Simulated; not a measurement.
`[CH3][GeH]([SiH3])[PH2]` and `[CH3][GeH]([SiH3])[Cl]` differ in one atom or group.

PBE0-D4/def2-TZVP geometries, multiplicity 1. Each molecule was computed in one conformer, which needn't be the lowest.

Scalar relativity is left out up to krypton.

| property | `[CH3][GeH]([SiH3])[PH2]` |
| --- | --- |
| HOMO energy (PBE/def2-TZVPP) / eV | -6.08 |
| LUMO energy (B3LYP/def2-TZVPP) / eV | -0.36 |
| LUMO energy (ωB97M-V/def2-TZVPP) / eV | 1.53 |
| HOMO–LUMO gap (PBE/def2-TZVPP) / eV | 5.11 |
| HOMO–LUMO gap (PBE0/def2-TZVPP) / eV | 6.95 |
| LUMO energy (PBE/def2-TZVPP) / eV | -0.96 |

(1) What does the change do to each property? (An estimate is asked.)

## Answers

(1) The program gave:
| property | `[CH3][GeH]([SiH3])[Cl]` | shift |
| --- | --- | --- |
| HOMO energy (PBE/def2-TZVPP) / eV | -6.73 | -0.65 |
| LUMO energy (B3LYP/def2-TZVPP) / eV | -0.58 | -0.22 |
| LUMO energy (ωB97M-V/def2-TZVPP) / eV | 1.47 | -0.06 |
| HOMO–LUMO gap (PBE/def2-TZVPP) / eV | 5.49 | 0.38 |
| HOMO–LUMO gap (PBE0/def2-TZVPP) / eV | 7.54 | 0.59 |
| LUMO energy (PBE/def2-TZVPP) / eV | -1.24 | -0.28 |

With PBE0 the HOMO falls by 0.82 eV and the LUMO falls by 0.23 eV, so the gap widens by about 0.59 eV. PBE moves the HOMO by -0.65 eV and ωB97M-V by -0.88 eV.

B3LYP here is the variant with VWN-RPA as its local correlation; programs differ in this.

Positive LUMOs are unbound, so they and the gaps depend on the basis.

Wall times of runs on species here (11 to 13 atoms): PBE0-D4/def2-TZVPP single point (2 runs), 4.7 s each; B97M-V/def2-TZVPP single point, 11 s; wB97M-V/def2-TZVPP single point (2 runs), 16 s each; PBE0-D4/def2-TZVP relaxation (2 runs), 33 to 48 s each; PBE0-D4/def2-TZVP vibrational analysis, 3.1 min. They ran on 4 threads of Arm Neoverse V1 or Arm Neoverse V2. The hosts were shared with other jobs. The program was a development build.
